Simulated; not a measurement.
An input meant for GaICl₂⁻, that is GaCl2I with one electron more (charge -1, doublet; atoms displaced at random, 0.03 Å in each coordinate).

```yaml
crystal:
  periodic: [false, false, false]
  atoms:
    - {symbol: Ga, position_ang: [0.068072, 0.084409, 0.005417]}
    - {symbol: Cl, position_ang: [2.078938, 0.068111, -0.030598]}
    - {symbol: Cl, position_ang: [-0.991991, 1.953327, -0.037864]}
    - {symbol: I, position_ang: [-1.246640, -2.091943, -0.012042]}
basis:
  gaussian: {orbitals: def2-SVPD, fitting: {mean_field: cc-pVTZ-jkfit}}
total_charge: -1
magnetization: {spin_polarized: true, initial_magnetization: 1}
hamiltonian: {xc: {name: HSE06}}
output: {forces: true}
```

```sh
$ dft run in.yaml --threads 4 --pin off --events-out ev --progress --plain --max-ram 3916MiB
```

**Question.** Predict how the program answers.

**Answer.** The program refused the input.
```
Functional definition: HSE06
Error: [file] the basis set cc-pVTZ-JKFIT has no functions for I
```

Timing: the run behind this (4 atoms in its input) lasted 0.1 s of wall time on 4 threads of Arm Neoverse V1. The host was shared with other jobs. The program was a development build.
